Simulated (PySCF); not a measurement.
# How exact exchange moves a shielding

Molecule: `C[S][GeH2][PH2]`, CH₇GePS.

Geometry (Å), atoms numbered from 1 in this order:
```xyz
11

C    -2.245   -0.134    0.203
S    -0.863    0.790    0.945
Ge    0.848   -0.159   -0.108
P     2.729    0.896    0.751
H    -2.289    0.008   -0.887
H    -2.186   -1.206    0.437
H    -3.165    0.272    0.646
H     0.916   -1.664    0.231
H     0.666    0.004   -1.634
H     3.590    0.314   -0.231
H     2.519    2.081   -0.020
```

GIAO shieldings (ppm, equivalent atoms averaged) in PySCF 2.14.0 with density-fitted response routines on the PBE0-D3(BJ)/def2-SVP geometry, basis pcSseg-2, gas phase, non-relativistic:

| functional | exact exchange (%) | σ(C1) | σ(S2) | σ(Ge3) |
| --- | --- | --- | --- | --- |
| BLYP | 0 | 154.9 | 595.1 | 1307.9 |
| BP86 | 0 | 159.9 | 623.3 | 1332.4 |
| PBE | 0 | 160.3 | 629.0 | 1345.2 |
| PBE0 | 25 | 166.5 | 669.5 | 1412.1 |
| mPW1PW91 | 25 | 165.7 | 664.7 | 1404.3 |
| BHandHLYP | 50 | 167.3 | 674.6 | 1443.8 |
| HF | 100 | 176.8 | 737.7 | 1571.4 |

Problem. Fit each shielding as a line in the percentage of exact exchange.

Solution. σ(C1) = 159.3 + 0.18 x (rms 2.2 ppm); σ(S2) = 622.1 + 1.19 x (rms 13.7 ppm); σ(Ge3) = 1334.0 + 2.40 x (rms 13.9 ppm). The functionals also differ in their semilocal parts, which the line can't hold; Hartree–Fock has no correlation at all.

Problem. What does the line predict for B3LYP (20 %), and what does the run give?

Solution. σ(C1): 162.9 predicted, 160.5 computed; σ(S2): 645.9 predicted, 631.0 computed; σ(Ge3): 1382.0 predicted, 1363.4 computed ppm.

Time and hardware: 8 timed runs behind this (inputs of 11 atoms) took 22 to 75 s of wall time each (median 51 s), on one thread of Arm Neoverse N1 or Arm Neoverse V2. Of these: HF/pcSseg-2 NMR shielding, 22 s; BHandHLYP/pcSseg-2 NMR shielding, 30 s; mPW1PW91/pcSseg-2 NMR shielding, 31 s; B3LYP/pcSseg-2 NMR shielding, 72 s; BP86/pcSseg-2 NMR shielding, 75 s; PBE/pcSseg-2 NMR shielding, 75 s. Each time covers all that its run computed. The hosts were shared with other jobs, which can slow a run.
